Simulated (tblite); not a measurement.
Compound: C7H6FS (doublet state).
Structure used (GFN2-xTB), in Å, numbered top down from 1:
```xyz
15
C7H6FS angstrom
C      3.9519    0.2596   -0.2906
C      2.6851    0.0789   -0.0983
C      1.4119   -0.1414    0.0996
C      0.2063   -0.3271    0.2748
C     -1.1964   -0.5431    0.4855
F     -1.4361   -1.8848    0.8028
C     -2.0822   -0.0881   -0.6869
S     -2.7256    1.3381    0.2619
C     -1.8190    0.3903    1.5376
H      4.6719   -0.5445   -0.2013
H      4.3642    1.2259   -0.5523
H     -1.5523    0.1962   -1.5928
H     -2.8696   -0.8059   -0.9100
H     -2.5008   -0.1371    2.2025
H     -1.1134    0.9910    2.1061
```

Method: GFN2-xTB as coded in tblite; computed harmonic values from a numerical Hessian at the method's own geometry, unscaled. Against measured fundamentals such values can be off by several per cent, at times by over 20. One conformer, not necessarily the lowest. Open shells enter through the occupations alone, without spin polarisation, and single modes of such species can be off by tens of per cent.

Harmonic wavenumbers (cm⁻¹): 27.7, 42.9, 74.0, 79.3, 130.4, 181.6, 248.5, 331.5, 333.2, 375.9, 428.2, 490.7, 494.0, 662.4, 742.0, 771.6, 831.9, 833.7, 833.9, 923.7, 926.7, 994.9, 1014.0, 1075.3, 1081.0, 1172.2, 1176.6, 1267.4, 1377.4, 1421.5, 1426.1, 1908.2, 2142.1, 2995.5, 3003.6, 3003.9, 3011.9, 3017.8, 3019.5.

A = 2798, B = 667.4, C = 594.6 MHz; mass 141.017 u (most abundant isotopes); point group Cs, symmetry number 1; spin multiplicity 2.

**Question.** What is the zero-point energy?

**Answer.** ½Σν̃ = 21936 cm⁻¹ = 62.72 kcal/mol.

**Question.** Entropy at 273.15 K, 1 bar (ideal gas, RRHO, classical rotation)?

**Answer.** Translation 40.33, rotation 29.79, vibration 31.48, spin (R ln 2) 1.38: S = 103.0 cal/(mol K).

**Question.** And Cp and H(273.15 K) − H(0)?

**Answer.** Cp = 35.36 cal/(mol K), of which vibrations give 27.41 (their classical limit is 39 R = 77.5); H(273.15 K) − H(0) = 6.30 kcal/mol without the zero-point energy, 4.12 from vibrations.

**Question.** Which modes carry the vibrational entropy at 273.15 K?

**Answer.** 27.7 cm⁻¹: 5.81; 42.9 cm⁻¹: 4.95; 74.0 cm⁻¹: 3.87; 79.3 cm⁻¹: 3.74; 130.4 cm⁻¹: 2.77; 181.6 cm⁻¹: 2.15 cal/(mol K); the other 33 give 8.19 together.

**Question.** What must be added to the electronic energy to get the Gibbs energy at 273.15 K and 1 bar?

**Answer.** ZPE + [H(273.15 K) − H(0)] − T·S = 62.72 + 6.30 − 28.13 = 40.89 kcal/mol.

**Question.** How do the functions run with temperature in this model?

**Answer.** 
```
 T (K)  S (cal/(mol K))  Cp (cal/(mol K))  H − H(0) (kcal/mol)  G − H(0) (kcal/mol)  ln q(vib)
    50             64.0              15.4                 0.58                -2.62       1.21
   100             76.2              20.2                 1.47                -6.15       2.99
298.15            106.2              37.4                 7.21               -24.45       8.93
373.15            115.2              43.3                10.24               -32.75      10.94
   500            129.0              51.2                16.25               -48.26      14.17
   750            151.9              61.6                30.47               -83.49      20.00
  1000            170.6              68.2                46.76              -123.88      25.17
```

q(vib) and H(0) count from the zero-point level.

**Question.** Blend soft modes into free rotors: weight 1/[1 + (100 cm⁻¹/ν̃)⁴] for the oscillator and the rest for a rotor with moment μB/(μ + B), μ = h/(8π²ν), B = 10⁻⁴⁴ kg m². What vibrational entropy results?

**Answer.** 27.23 cal/(mol K) in place of 31.48, which changes −T·S at 273.15 K by +1.16 kcal/mol.

Hindered rotation and anharmonicity are outside this model. Other conformers, if any are populated, would add a mixing term that is left out.

Cost: the GFN2-xTB harmonic vibrations run behind this (15 atoms in its input) took 0.52 s on one thread of Arm Neoverse V1. The host was shared with other jobs.
